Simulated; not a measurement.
The curium ion Cm9+ is in [Hg] 5f(5/2: 2, 7/2: 0) 6p(1/2: 2, 3/2: 3). Method: Dirac Kohn-Sham, BLYP, spin-unpolarised, spherical densities, finite nucleus; Fermi nuclear charge, rms radius of each element as measured or else 0.836 A^(1/3) + 0.57 fm; computed with a radial shooting solver on a logarithmic mesh with Libxc functionals. Sub-shells are occupied by j as written (lower j first in brackets). One electron is removed from 6p3/2, 6s1/2, 6p1/2, 5f5/2 in turn, with full relaxation. Which removal costs least, and what does each cost?

Answer. 6p3/2 143.34 eV; 5f5/2 146.79 eV; 6p1/2 161.89 eV; 6s1/2 186.52 eV. The 6p3/2 electron leaves first.

Time and hardware: 5 timed runs behind this took 0.21 to 0.24 s of wall time each (median 0.22 s), on one thread (processor not recorded).
